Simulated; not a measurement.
Reactions of ClH3SSeSi, SMILES `S[SiH](Cl)[SeH]`.

Gas-phase electronic energies from the program, PBE0-D4/def2-TZVP geometries. CCSD(T)/CBS adds triple-zeta CCSD(T) − MP2 to the extrapolated MP2 energy (def2 sets, frozen cores). This one scheme is used for every species. For Ga, Se outer-core shells are correlated without core-valence functions, which leaves a few kJ/mol of doubt a bond. Scalar relativity is left out up to krypton. Each species was taken in one conformer, which may not be the lowest.

```json
{"reaction": "`S[SiH](Cl)[SeH]` + `CCN` → `CC(N)[SeH]` + `S[SiH2]Cl`", "CCSD(T)/CBS(def2) (kJ/mol)": "?"}
{"reaction": "`S[SiH](Cl)[SeH]` + `FC[SiH3]` → `FC([SiH3])[SeH]` + `S[SiH2]Cl`", "CCSD(T)/CBS(def2) (kJ/mol)": "99"}
{"reaction": "`S[SiH](Cl)[SeH]` → `S[Si]Cl` + H₂Se", "CCSD(T)/CBS(def2) (kJ/mol)": "199"}
{"reaction": "`S[SiH](Cl)[SeH]` + CH₄ → `C[SiH](Cl)[SeH]` + H₂S", "CCSD(T)/CBS(def2) (kJ/mol)": "57"}
{"reaction": "`S[SiH](Cl)[SeH]` + `C[SiH3]` → `[SiH3]C[SeH]` + `S[SiH2]Cl`", "CCSD(T)/CBS(def2) (kJ/mol)": "115"}
{"reaction": "`S[SiH](Cl)[SeH]` + `[F][AlH2]` → `[F][AlH][SeH]` + `S[SiH2]Cl`", "CCSD(T)/CBS(def2) (kJ/mol)": "?"}
{"reaction": "`S[SiH](Cl)[SeH]` + `[CH3][GaH][F]` → `[CH3][Ga]([F])[SeH]` + `S[SiH2]Cl`", "CCSD(T)/CBS(def2) (kJ/mol)": "-47"}
{"reaction": "`S[SiH](Cl)[SeH]` + H₂ → `Cl[SiH2][SeH]` + H₂S", "CCSD(T)/CBS(def2) (kJ/mol)": "48"}
{"reaction": "`S[SiH](Cl)[SeH]` + CH₃NH₂ → `CN[SiH](S)Cl` + H₂Se", "CCSD(T)/CBS(def2) (kJ/mol)": "-7"}
{"reaction": "`S[SiH](Cl)[SeH]` + `O[SiH3]` → `[SiH3]O[SiH](S)Cl` + H₂Se", "CCSD(T)/CBS(def2) (kJ/mol)": "?"}
```

Q: Fill in the missing values. (Best estimate.)

A: Computed: `S[SiH](Cl)[SeH]` + `CCN` → `CC(N)[SeH]` + `S[SiH2]Cl`: +103.7 kJ/mol; `S[SiH](Cl)[SeH]` + `[F][AlH2]` → `[F][AlH][SeH]` + `S[SiH2]Cl`: -60.1 kJ/mol; `S[SiH](Cl)[SeH]` + `O[SiH3]` → `[SiH3]O[SiH](S)Cl` + H₂Se: -58.8 kJ/mol.

Largest T1 diagnostic: 0.014, for `S[Si]Cl`.

Wall-clock times of runs on species here (2 to 11 atoms): PBE0-D4/def2-TZVP relaxation (23 runs), 0.15 s to 4.2 min each on 2 to 4 threads, plus one NVIDIA H100 GPU for one of the runs; PBE0-D4/def2-TZVP vibrational analysis (20 runs), 0.15 s to 2.4 min each on 2 to 4 threads, plus one NVIDIA H100 GPU for one of the runs. They ran on various AMD EPYC, Arm Neoverse and Intel Xeon processors (where recorded). Some hosts and some GPUs were shared, so the times are rough. The program was a development build.
